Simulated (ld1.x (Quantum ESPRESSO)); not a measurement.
What the settings do to the TM potential of Bk

Base potential:

berkelium (Bk), norm-conserving Troullier–Martins (Kleinman–Bylander form), made with ld1.x (Quantum ESPRESSO) 7.5 (PBEsol, fully relativistic). Core [Rn] 5f8, reference 6d1 7s1.5 7p0.5. Waves: 7s (bound): rc 2.40 bohr; 7p (bound): rc 4.10 bohr; 6d (bound): rc 2.85 bohr. Local part: all-electron potential smoothed inside 4.00 bohr (lloc = -1). Core correction: none.

Open shells are filled in proportion to 2j + 1 (rel_dist='average').

Cutoffs, loose and tight: the cutoffs (Ry, on a coarse ladder) from which the occupation-weighted sum of valence levels, in a spherical-Bessel basis at the reference potential, stays within 10 and 1 mRy of its value at 400 Ry. They do not see the model core or the augmentation charge, which bear on the density cutoff. Test errors are all-electron minus pseudo excitation energies from the reference, over the configurations 6d1 7s2 7p0; 6d1 7s1 7p0; 6d1 7s0 7p0; 6d0 7s2 7p1; 6d2 7s1 7p0; 6d1.5 7s1.5 7p0; 6d0 7s2 7p0. A dash means not determined; rows that change the core or the reference have their own tests. The largest error is taken over the tests solved by every variant that gives reliable tests at all: 6d0 7s2 7p0; 6d0 7s2 7p1; 6d1 7s0 7p0; 6d1 7s1 7p0; 6d1 7s2 7p0; 6d1.5 7s1.5 7p0.

A true bound ghost makes a file unfit for plane-wave use even where its test errors are small: the radial tests pick states by their node count and pass the ghost by. Where a test does run into it, the solver fails or the error is huge.

```csv
change,outcome,"cutoff, loose","cutoff, tight",bound ghosts,largest test error (meV)
base,generated,12 Ry,30 Ry,none,+144
wave 7s (bound): rc 2.40 bohr becomes 7s (bound): rc 1.94 bohr,generated,80 Ry,160 Ry,s,+301
wave 7s (bound): rc 2.40 bohr becomes 7s (bound): rc 2.08 bohr,generated,50 Ry,60 Ry,s,+291
wave 7s (bound): rc 2.40 bohr becomes 7s (bound): rc 2.98 bohr,generated,10 Ry,15 Ry,none,+73
wave 7s (bound): rc 2.40 bohr becomes 7s (bound): rc 3.22 bohr,generated,10 Ry,15 Ry,none,+73
```

Task: What comes out with this change to the base: wave 7s (bound): rc 2.40 bohr becomes 7s (bound): rc 1.50 bohr?

Result: outcome: failed: run_pseudo: Errors in PS-KS equation. Cause: the pseudo-atom solver did not find the valence states with the expected number of nodes, which is the usual sign of a ghost state.

Reading the sweep of the s radius (base included, trends over the rows without a ghost): Bound ghosts are found at 1.94, 2.08 bohr. The generation fails at 1.5 bohr.

Timing: 6 timed runs behind this (1 unconverged or failed) lasted 1.6 to 4.7 s of wall time each (median 4.7 s), on one thread (processor not recorded).
